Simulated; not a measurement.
Problem. Species: Mt. Configuration: [Rn] 5f14 6d7 7s2 (a chosen configuration; the ground configuration is not known). Method: Dirac Kohn-Sham, PBE, spin-unpolarised, spherical densities, point nucleus; open shells are shared between the two j in proportion to 2j + 1; computed with a radial shooting solver on a logarithmic mesh with Libxc functionals. Some entries of the table are withheld. Estimate them.

orbital,occ.,eigenvalue (eV),<r^2> (bohr^2),<1/r> (bohr^-1)
1s1/2,2,-178936.1,0.0001531,178.2
2s1/2,2,(1),0.002190,47.15
2p1/2,2,-34717.15,0.001438,46.77
2p3/2,4,-25379.70,0.002592,27.82
3s1/2,2,-9525.393,0.01444,16.53
3p1/2,2,-9011.925,0.01274,16.35
3p3/2,4,-6767.215,0.01874,11.29
3d3/2,4,-6036.601,0.01375,11.20
3d5/2,6,-5642.029,0.01528,10.41
4s1/2,2,-2671.800,(2),7.020
4p1/2,2,-2432.259,0.06379,6.874
4p3/2,4,-1799.964,0.08825,5.157
4d3/2,4,-1447.745,0.08423,4.989
4d5/2,6,-1343.271,0.09126,4.710
4f5/2,6,-880.2052,0.07907,4.491
4f7/2,8,-849.8365,0.08219,4.387
5s1/2,2,-668.8294,0.2556,3.220
5p1/2,2,-565.6385,0.2680,3.093
5p3/2,4,-389.0922,0.3689,2.428
5d3/2,4,-244.6096,0.4234,2.220
5d5/2,6,-219.3860,0.4604,2.105
6s1/2,2,-112.1381,1.112,1.397
6p1/2,2,-77.2879,1.308,1.273
5f5/2,6,-51.8909,0.6915,1.700
5f7/2,8,-46.9834,0.7281,1.654
6p3/2,4,-43.6705,1.985,0.9838
7s1/2,2,-8.2335,8.171,0.4773
6d3/2,2.8,(3),4.206,0.6905
6d5/2,4.2,(4),5.134,0.6293
7p1/2,0,-2.5113,15.60,0.3507

Solution. 
(1) 2s1/2 eigenvalue (eV): -35875.58
(2) 4s1/2 <r^2> (bohr^2): 0.06519
(3) 6d3/2 eigenvalue (eV): -7.2784
(4) 6d5/2 eigenvalue (eV): -5.0766

Run time: the calculation behind this needed 0.25 s (wall time) on one thread of Arm Neoverse V2. The host was shared, so the time is rough.
